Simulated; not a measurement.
`[BH2][SnH2][SiH2][SiH3]` + `[NH2][Zn][OH]` → `[NH2][Zn][O][SiH3]` + `[BH2][SnH2][SiH3]`  (cleavage of the Si–Si bond)

Computed with an electronic-structure code on PBE0-D4/def2-TZVP structures; ΔE is electronic, products minus reactants. CBS: MP2 limit from def2 TZ/QZ plus the TZ coupled-cluster correction, frozen cores. Functionals use def2-TZVPP. HSE06 is defined as in plane-wave codes. def2 core potentials past Kr. For Sn outer-core shells are correlated without core-valence functions, which leaves a few kJ/mol of doubt a bond. Scalar relativity is left out up to krypton. Each species was taken in one conformer, which may not be the lowest.

`[BH2][SnH2][SiH2][SiH3]`:

Cartesian coordinates in Å:
```
B -1.174 -1.958 -1.115
Sn 0.714 -0.811 -1.450
Si 0.470 1.408 -0.161
Si -0.118 0.963 2.055
H -1.292 -2.659 -0.156
H -2.106 -1.831 -1.850
H 1.021 -0.448 -3.093
H 2.097 -1.605 -0.829
H 1.745 2.175 -0.220
H -0.596 2.229 -0.801
H -0.292 2.206 2.854
H 0.929 0.124 2.697
H -1.399 0.205 2.069
```

`[NH2][Zn][OH]`:

Cartesian coordinates in Å:
```
N -0.039 0.160 -1.431
Zn 0.220 -0.133 0.336
O 0.693 -0.513 2.000
H -0.127 1.127 -1.713
H -0.794 -0.356 -1.862
H 0.047 -0.285 2.670
```

`[NH2][Zn][O][SiH3]`:

Cartesian coordinates in Å:
```
N -0.162 -2.644 1.151
Zn -0.142 -0.901 0.674
O -0.187 0.839 0.398
Si 0.075 1.976 -0.727
H -0.803 -3.230 0.633
H 0.739 -3.104 1.154
H 1.411 1.818 -1.375
H -0.950 1.924 -1.810
H 0.020 3.323 -0.098
```

`[BH2][SnH2][SiH3]`:

```xyz
10

B    -1.117   -1.447    1.186
Sn    0.038   -0.811   -0.617
Si    0.732    1.648   -0.306
H    -2.299   -1.283    1.241
H    -0.558   -1.902    2.138
H    -0.872   -0.908   -2.063
H     1.467   -1.723   -0.853
H     1.567    1.797    0.916
H     1.515    2.119   -1.480
H    -0.473    2.507   -0.161
```

```csv
level,ΔE (kcal/mol),difference from CCSD(T)/CBS
BLYP-D4,-21.4,2.0
r2SCAN-D4,-21.9,1.5
PBE0-D4,-19.4,4.0
r2SCANh-D4,-22.5,0.9
BHLYP-D4,-26.5,-3.1
HSE06,-20.2,3.2
LC-ωPBE,-22.5,0.9
MP2/def2-SVP,-28.5,-5.1
MP2/def2-QZVPP,-24.8,-1.4
SCS-MP2/def2-QZVPP,-26.6,-3.2
CCSD(T)/CBS,-23.4,0
```

What do rigid-rotor, harmonic-oscillator terms from PBE0-D4/def2-TZVP frequencies (298.15 K, 1 bar) make of the CCSD(T)/CBS value? (Best estimate.)

The program gave: ΔZPE = -0.7 kcal/mol, ΔH = -24.2 kcal/mol, ΔS = 15 J/(mol·K), ΔG = -25.2 kcal/mol. Modes under 50 cm⁻¹ make the entropy rough.

Largest T1 diagnostic among the species: 0.017.

In def2-TZVPP, CCSD(T) changes the Hartree–Fock value by +8.6 kcal/mol (the triples alone add +1.2 kcal/mol) and MP2 by +7.7 kcal/mol. Leaving LDA and LC-ωPBE aside and taking each functional with its dispersion term where it has one, the values, not all of them listed here, spread over 9.8 kcal/mol, from BHLYP-D4 to PBE-D4.

Wall times of runs on species here (6 to 13 atoms): BLYP-D4/def2-TZVPP single point (4 runs), 1.8 to 2.8 s each; LC-wPBE/def2-TZVPP single point (4 runs), 2.1 to 4.2 s each; BHLYP-D4/def2-TZVPP single point (4 runs), 2.9 to 4.6 s each; CCSD(T)/def2-SVP single point (2 runs), 4.6 to 8 s each; MP2/def2-QZVPP single point (2 runs), 25 to 26 s each; CCSD(T)/def2-TZVPP single point (2 runs), 2 to 3.9 min each. They ran on 2 to 4 threads of Arm Neoverse V1 or Arm Neoverse V2 (where recorded). Some hosts were shared, and the program was a development build.
